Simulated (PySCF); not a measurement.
An unknown shows these calculated signals:

1H NMR (600 MHz, computed): δ 8.95 (d, 1H), 8.60 (d, 1H), 8.56 (s, 1H), 8.01 (m, 1H), 7.37 (m, 1H), 4.00 (s, 3H).

13C{1H} NMR (computed): δ 169.8 (CH), 160.5 (C), 154.8 (CH), 141.8 (CH), 129.3 (CH), 127.6 (CH), 51.8 (CH3).

Theory: NMR shieldings at PBE0/pcSseg-1/GIAO, GFN2-xTB geometry, in PySCF (equivalent nuclei averaged, one computed conformer, non-relativistic Hamiltonian, in vacuum).

Scale: TMS for 1H (31.72 ppm) and 13C (186.93 ppm) (reference shieldings calculated alike).

Which of these does the molecule contain: a CF3 group, an aldehyde, a heteroaromatic ring, a three-membered ring, an N-methyl group?

## Answers


- A CF3 group: no.
- An aldehyde: no.
- A heteroaromatic ring: yes.
- A three-membered ring: no.
- An N-methyl group: yes (δC 51.8; δH 4.00 (s)).

The data belong to SMILES C/N=C/c1ccccn1, C7H8N2; they needn't prove each group on their own.

Carbon signals by region: 2 in the far downfield region (above 160 ppm), 4 in the sp2 and nitrile region (100–160 ppm), 1 at 50–100 ppm. Above 160 ppm: 169.8, C=N carbon, 160.5, substituted aromatic carbon next to a ring nitrogen.

Shifts are as computed. Against solution values, carbons near 30 ppm lie about +3 ppm off and those near 130 ppm about +5 ppm. Of 1211 compounds with measured shifts, 218 miss one by over three times the rms of a fit or turn the order of signals round; such compounds aren't used in these exercises. No couplings were computed; multiplicities are counted from neighbouring protons, with m where these are inequivalent, close in shift, in a saturated or five-membered ring or joined by F or P, and br s for small geminal =CH2 splittings.

The PBE0/pcSseg-1 NMR shielding run behind this (17 atoms in its input) took 27 s of wall time on one thread (processor not recorded).
